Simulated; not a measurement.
Results of a calculation; reference values are marked as such.
Task: Rn22+, configuration [Kr] 4d10 4f14 5s2 5p2. Code: a radial shooting solver on a logarithmic mesh with Libxc functionals. Model: scalar-relativistic Kohn-Sham, SCAN, spin-polarised, spherical densities, finite nucleus; open shells are filled with parallel spins first (spin-orbit coupling, left out, can overturn this in heavy ions); meta-GGA in the generalised Kohn-Sham scheme; Fermi nuclear charge, rms radius 5.6915 fm. Some entries of the table are withheld. Estimate them.

| orbital | occ. | eigenvalue (hartree) | <r^2> (bohr^2) | <1/r> (bohr^-1) |
|---|---|---|---|---|
| 1s up | 1 | -3646.037 | 0.0003153 | 109.2 |
| 1s down | 1 | -3646.018 | 0.0003153 | 109.2 |
| 2s up | 1 | -681.4175 | 0.004747 | 25.73 |
| 2s down | 1 | -681.4053 | 0.004747 | 25.73 |
| 2p up | 3 | -580.8954 | 0.004116 | 22.19 |
| 2p down | 3 | -580.8767 | 0.004116 | 22.19 |
| 3s up | 1 | -182.2220 | 0.03038 | 9.538 |
| 3s down | 1 | -182.2081 | 0.03038 | 9.537 |
| 3p up | 3 | -153.6439 | 0.03187 | 8.521 |
| 3p down | 3 | -153.6272 | 0.03187 | 8.520 |
| 3d up | 5 | -126.2121 | 0.02646 | 7.956 |
| 3d down | 5 | -126.1929 | 0.02646 | 7.956 |
| 4s up | 1 | -58.05592 | 0.1418 | 4.143 |
| 4s down | 1 | -58.03602 | 0.1419 | 4.140 |
| 4p up | 3 | -48.60125 | 0.1624 | 3.711 |
| 4p down | 3 | -48.58405 | 0.1623 | 3.709 |
| 4d up | 5 | (1) | 0.1778 | 3.359 |
| 4d down | 5 | (2) | 0.1774 | 3.361 |
| 4f up | 7 | -26.85977 | (3) | 3.022 |
| 4f down | 7 | -26.81594 | (4) | 3.028 |
| 5s up | 1 | -24.91505 | 0.5643 | 1.953 |
| 5s down | 1 | -24.70284 | 0.5618 | 1.962 |
| 5p up | 2 | -21.70916 | 0.6640 | (5) |

Result: 
(1) 4d up eigenvalue (hartree): -38.17538
(2) 4d down eigenvalue (hartree): -38.14735
(3) 4f up <r^2> (bohr^2): 0.1813
(4) 4f down <r^2> (bohr^2): 0.1801
(5) 5p up <1/r> (bohr^-1): 1.766

Timing: the calculation behind this took 0.26 s of wall time on one thread (processor not recorded).
